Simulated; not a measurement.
Input:

Input:
```yaml
crystal:
  periodic: [false, false, false]
  atoms:
    - {symbol: B, position_ang: [0.00005098, 0.01358406, 0.82045483]}
    - {symbol: B, position_ang: [-0.00005098, -0.01358406, -0.82045483]}
    - {symbol: H, position_ang: [1.01557123, 0.03272412, 1.49609666]}
    - {symbol: H, position_ang: [-1.01538528, 0.01682331, 1.49648612]}
    - {symbol: H, position_ang: [1.01538528, -0.01682331, -1.49648612]}
    - {symbol: H, position_ang: [-1.01557123, -0.03272412, -1.49609666]}
basis:
  gaussian:
    orbitals: def2-TZVP
hamiltonian:
  xc: {name: SVWN5}
total_charge: -1
magnetization: {spin_polarized: true, initial_magnetization: 1}
relax: {f_tol: 0.003, max_steps: 100}
```

Problem. Predict the final energy.

Solution. -51.45726 Eh (SVWN5/def2-TZVP). The basis has 86 functions.

It need not be the lowest isomer of its formula.
